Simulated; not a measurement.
Neutral roentgenium, configuration [Rn] 5f14 6d9 7s1 6f1 (a chosen configuration; the ground configuration is not known). All-electron calculation, non-relativistic Kohn-Sham, PBE, spin-polarised, spherical densities, point nucleus; open shells are filled with parallel spins first (spin-orbit coupling, left out, can overturn this in heavy ions); relativity is left out, which matters for an element this heavy. Program: a radial shooting solver on a logarithmic mesh with Libxc functionals.

Radial electron density D(r) = 4 pi r^2 rho(r):

```
   r/bohr * D(r) (the largest magnitude, 214, reaches the edge; | marks zero)
 0.002839 |             *
 0.004135 |                     *
 0.005975 |                              *
 0.008633 |                                    *
  0.01247 |                                    *
  0.01802 |                                  *
  0.02604 |                                          *
  0.03762 |                                                     *
  0.05436 |                                                  *
  0.07853 |                                                  *
   0.1135 |                                                      *
   0.1653 |                                        *
   0.2388 |                                           *
    0.345 |                      *
   0.4985 |                  *
   0.7202 |            *
    1.041 |     *
    1.503 |  *
    2.172 |*
    3.139 *
    4.535 *
    6.552 *
    9.543 *
    13.79 *
    19.92 *
    28.78 *
```

D(r) has 6 maxima, at r = 0.0103, 0.0421, 0.103, 0.228, 0.531, 15.9 bohr, and minima at 0.0170, 0.0669, 0.173, 0.415, 7.39 bohr, inside which lie 1.88, 11.36, 31.79, 61.93, 110.02 electrons.

Cost: the calculation behind this took 0.46 s (wall time) on one thread (processor not recorded).
